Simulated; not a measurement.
The numbers below are computed, except where a source is named.
Species: Pa IV. Configuration: [Rn] 5f2.

Level of theory: Dirac Kohn-Sham, BLYP, spin-unpolarised, spherical densities, finite nucleus; open shells fill j = l - 1/2 first; Fermi nuclear charge, rms radius 5.6995 fm (a radial shooting solver on a logarithmic mesh with Libxc functionals).

Energy parts (hartree):
total: -27286.3660
kinetic: 33181.5836
electron-nucleus: -70129.1077
Hartree: 10130.7403
exchange-correlation: -469.5823

Orbitals (lengths in bohr, moments of r in powers of bohr; r(max) is where P^2 peaks; r(90%) holds 90 % of the orbital's charge):
| orbital | occ. | eigenvalue (hartree) | r(max) | r(90%) |
|---|---|---|---|---|
| 1s1/2 | 2 | -4140.185 | 0.008290 | 0.0257 |
| 2s1/2 | 2 | -770.7373 | 0.04938 | 0.0909 |
| 2p1/2 | 2 | -743.7111 | 0.03532 | 0.0788 |
| 2p3/2 | 4 | -610.4628 | 0.04412 | 0.0922 |
| 3s1/2 | 2 | -194.3913 | 0.1393 | 0.221 |
| 3p1/2 | 2 | -181.9408 | 0.1290 | 0.213 |
| 3p3/2 | 4 | -151.3327 | 0.1465 | 0.238 |
| 3d3/2 | 4 | -131.2534 | 0.1127 | 0.213 |
| 3d5/2 | 6 | -125.0050 | 0.1174 | 0.220 |
| 4s1/2 | 2 | -49.73111 | 0.3103 | 0.467 |
| 4p1/2 | 2 | -44.10976 | 0.3062 | 0.470 |
| 4p3/2 | 4 | -36.17514 | 0.3404 | 0.521 |
| 4d3/2 | 4 | -27.12231 | 0.3284 | 0.531 |
| 4d5/2 | 6 | -25.65829 | 0.3382 | 0.546 |
| 4f5/2 | 6 | -13.77106 | 0.2887 | 0.559 |
| 4f7/2 | 8 | -13.39371 | 0.2930 | 0.567 |
| 5s1/2 | 2 | -11.56264 | 0.6475 | 0.965 |
| 5p1/2 | 2 | -9.39650 | 0.6670 | 1.01 |
| 5p3/2 | 4 | -7.54830 | 0.7389 | 1.13 |
| 5d3/2 | 4 | -4.36699 | 0.8027 | 1.30 |
| 5d5/2 | 6 | -4.09468 | 0.8266 | 1.34 |
| 5f5/2 | 2 | -0.88931 | 1.101 | 2.39 |
| 5f7/2 | 0 | -0.86189 | 1.123 | 2.46 |
| 6s1/2 | 2 | -2.46981 | 1.385 | 2.14 |
| 6p1/2 | 2 | -1.84494 | 1.513 | 2.40 |
| 6p3/2 | 4 | -1.53512 | 1.701 | 2.71 |

The highest occupied level is 5f5/2 at -24.199 eV. The density falls to 0.001 e/bohr^3 at r = 3.66 bohr.

The run behind this took 0.21 s of wall time on one thread (processor not recorded).
